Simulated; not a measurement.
Reactions of `[OH][In]([Br])[Br]`.

Calculated with an electronic-structure code (gas phase, PBE0-D4/def2-TZVP geometries, no zero-point term in ΔE). CCSD(T)/CBS is the MP2 limit (def2-TZVPP, def2-QZVPP) plus CCSD(T) − MP2 in def2-TZVPP, frozen cores. This one scheme is used for every species, atoms too. DFT in def2-TZVPP. B3LYP here is the variant with VWN-RPA as its local correlation; programs differ in this. No spin–orbit coupling; open shells (•) take unrestricted orbitals. Spin–orbit coupling would lower the free atoms: a little for O; clearly for Br; strongly for In. def2 core potentials past Kr. Bonds to Br, In, Mo are less sure, by a few kJ/mol each and by 10 to 20 or more in all where they break to atoms, as the def2 sets lack core-valence functions. Scalar relativity is left out up to krypton. One conformer a species, not always the lowest.

```tsv
reaction	CCSD(T)/CBS(def2) (kJ/mol)
`[OH][In]([Br])[Br]` + H₂S → `[OH][In]([SH])[Br]` + HBr	?
`[OH][In]([Br])[Br]` → 2 Br• + H• + In• + O•	1393
`[OH][In]([Br])[Br]` + HCl → `[Cl][In]([Br])[Br]` + H₂O	-84
`[OH][In]([Br])[Br]` + H–F → `[OH][In]([F])[Br]` + HBr	85
`[OH][In]([Br])[Br]` + H–F → `[F][In]([Br])[Br]` + H₂O	-21
`[OH][In]([Br])[Br]` + CH₃OH → `C[O][In]([OH])[Br]` + HBr	?
`[OH][In]([Br])[Br]` + H₂ → `[Br][InH][Br]` + H₂O	1
`[OH][In]([Br])[Br]` + NH₃ → `[NH2][In]([Br])[Br]` + H₂O	10
`[OH][In]([Br])[Br]` + `[NH2][Mo](=[O])(=[S])[Cl]` → `[NH2][In]([Br])[Br]` + `[O]=[Mo]([OH])(=[S])[Cl]`	-2
`[OH][In]([Br])[Br]` + H₂O → `[OH][In]([OH])[Br]` + HBr	?
```

Task: Fill in the missing values. (Estimate.)

Result: Computed: `[OH][In]([Br])[Br]` + H₂S → `[OH][In]([SH])[Br]` + HBr: +38.3 kJ/mol; `[OH][In]([Br])[Br]` + CH₃OH → `C[O][In]([OH])[Br]` + HBr: +109.1 kJ/mol; `[OH][In]([Br])[Br]` + H₂O → `[OH][In]([OH])[Br]` + HBr: +107.7 kJ/mol.

Largest T1 diagnostic: 0.024, for `[O]=[Mo]([OH])(=[S])[Cl]`.

Wall-clock times of runs on species here (2 to 9 atoms): PBE0-D4/def2-TZVPP single point (19 runs), 0.05 to 10 s each; PBE0-D4/def2-TZVP vibrational analysis (16 runs), 0.15 s to 7.3 min each. They ran on 2 to 4 threads of various AMD EPYC and Arm Neoverse processors (where recorded). Some hosts were shared with other jobs. The program was a development build.
